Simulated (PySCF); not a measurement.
## Germanium Selenide, GeSe: shieldings with and without spin–orbit coupling

Atom-mapped SMILES (the numbers label the heavy atoms): `[Ge:1]=[Se:2]`.

Calculated values (PySCF 2.14.0): GIAO shieldings, PBE/pcJ-1 (dyall-v2z on Ge, dyall-v2z on Se), isolated molecule, Gaussian nuclear model, structure from PBE0-D3(BJ)/def2-SVP.

Isotropic shieldings, Schrödinger Hamiltonian:
```csv
atoms,σ (ppm)
Se2,79
Ge1,216
```

Task: How do these values change with scalar relativity and with spin–orbit coupling?

Result: 
| atoms | place against the nearest atom past Zn | scalar change | spin change | σ, full (ppm) |
| --- | --- | --- | --- | --- |
| Se2 | itself | -130 | +293 | 242 |
| Ge1 | itself | -62 | +58 | 211 |

Scalar change: spin-free X2C less non-relativistic. Spin change: spin–orbit X2C less spin-free X2C; at a heavy nucleus it also holds the spin-dependent field terms, which shield all compounds of the element alike (a few ppm at F already).

Task: How much does spin–orbit coupling lower the total energy, and what happens to the HOMO–LUMO gap?

Result: With screened-nuclear spin–orbit coupling the energy falls by 2.9 eV, nearly all of it in the cores of the heavy atoms; the gap goes from 3.45 to 3.26 eV.

Time and hardware: 3 timed runs behind this (inputs of 2 atoms) took 2.7 to 15 s of wall time each, on one thread of Arm Neoverse V1. The hosts were shared with other jobs, which can slow a run.
